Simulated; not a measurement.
`C[CH2][GeH2][SiH3]` + H₂S → `[SiH3][GeH2][SH]` + `CC`  (ligand exchange at a Ge–C bond)

Calculated with an electronic-structure code (gas phase, PBE0-D4/def2-TZVP geometries, no zero-point term in ΔE). CBS: MP2 limit from def2 TZ/QZ plus the TZ coupled-cluster correction, frozen cores. This one scheme is used for every species. Functionals use def2-TZVPP. B3LYP here is the variant with VWN-RPA as its local correlation; programs differ in this. For Ge outer-core shells are correlated without core-valence functions, which leaves a few kJ/mol of doubt a bond. Scalar relativity is left out up to krypton. One conformer a species, not always the lowest.

```tsv
level	ΔE (kcal/mol)	difference from CCSD(T)/CBS
PBE-D4	-15.8	-1.2
r2SCAN-D4	-16.3	-1.7
PBE0-D4	-16.2	-1.6
B3LYP-D4	-16.2	-1.6
ωB97X-V	-15.5	-0.9
ωB97M-V	-15.5	-0.9
B2PLYP	-16.4	-1.8
PBE	-16.5	-1.9
r2SCAN	-16.6	-2.0
PBE0	-16.8	-2.2
B3LYP	-17.2	-2.6
HF/def2-TZVPP	-18.6	-4.0
MP2/def2-TZVPP	-14.8	-0.2
SCS-MP2/def2-TZVPP	-15.1	-0.5
CCSD/def2-TZVPP	-14.6	0.0
CCSD(T)/def2-TZVPP	-14.3	0.3
HF/def2-QZVPP	-18.7	-4.1
MP2/def2-QZVPP	-14.9	-0.3
SCS-MP2/def2-QZVPP	-15.3	-0.7
HF/CBS(def2)	-18.7	-4.1
MP2/CBS(def2)	-15.0	-0.4
CCSD/CBS(def2)	-14.8	-0.2
CCSD(T)/CBS	-14.6	0
```

Largest T1 diagnostic among the species: 0.012.

In def2-TZVPP, CCSD(T) changes the Hartree–Fock value by +4.3 kcal/mol (the triples alone add +0.3 kcal/mol) and MP2 changes it by +3.8 kcal/mol. The D4 term adds +1.0 kcal/mol with B3LYP and +0.6 kcal/mol with PBE0; it sums over pairs of atoms, weighted by their polarisabilities, and B3LYP, whose exchange is more repulsive, gets the larger term.

CCSD(T)/CBS has its own doubt, a few kJ/mol and more with outer-core shells, so smaller differences from it don't rank the levels.

Wall times of runs on species here (3 to 14 atoms): PBE0-D4/def2-TZVPP single point (4 runs), 0.25 to 4.4 s each on 2 threads, plus one NVIDIA H100 GPU for one of the runs; CCSD(T)/def2-QZVPP single point (2 runs), 8 s to 4.8 min each on 2 threads. They ran on AMD EPYC 7R13 or Intel Xeon Platinum 8259CL (where recorded). Some hosts and some GPUs were shared, and the program was a development build.
